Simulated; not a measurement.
Reaction (redistribution): `CO[Si](C)(N)Br` + `[OH][SnH]([Cl])[Cl]` → `C[Si](N)(O)Br` + `C[O][SnH]([Cl])[Cl]`

Calculated with an electronic-structure code (gas phase, PBE0-D4/def2-TZVP geometries, no zero-point term in ΔE). CCSD(T)/CBS is the MP2 limit (def2-TZVPP, def2-QZVPP) plus CCSD(T) − MP2 in def2-TZVPP, frozen cores. DFT in def2-TZVPP. Elements past krypton have def2 core potentials. For Br, Sn outer-core shells are correlated without core-valence functions, which leaves a few kJ/mol of doubt a bond. Scalar relativity is left out up to krypton. Each species was taken in one conformer, which may not be the lowest.

| level | ΔE (kJ/mol) |
| --- | --- |
| PBE-D4 | -0.7 |
| PBE0-D4 | 1.0 |
| PBE | -1.3 |
| r2SCAN | -1.0 |
| HF/def2-TZVPP | 2.6 |
| MP2/def2-TZVPP | 1.5 |
| MP2/def2-QZVPP | 0.7 |
| MP2/CBS(def2) | 0.2 |

(1) What does CCSD(T)/CBS give? (Estimate.)

Largest T1 diagnostic among the species: 0.013.

## Answers

(1) The calculation gave: 0.0 kJ/mol. The listed levels differ from it by -0.7, 1.0, -1.3, -1.0, 2.6, 1.5, 0.7, 0.2 kJ/mol.

CCSD(T)/CBS has its own doubt, a few kJ/mol and more with outer-core shells, so smaller differences from it don't rank the levels.

Wall times of runs on species here (6 to 14 atoms): PBE-D4/def2-TZVPP single point (4 runs), 3 to 7 s each on 2 to 4 threads, plus one NVIDIA H100 GPU for one of the runs; PBE0-D4/def2-TZVP vibrational analysis, 3.1 min on 4 threads. They ran on AMD EPYC 7R13 or Arm Neoverse V1 (where recorded). Some hosts and some GPUs were shared, so the times are rough. The program was a development build.
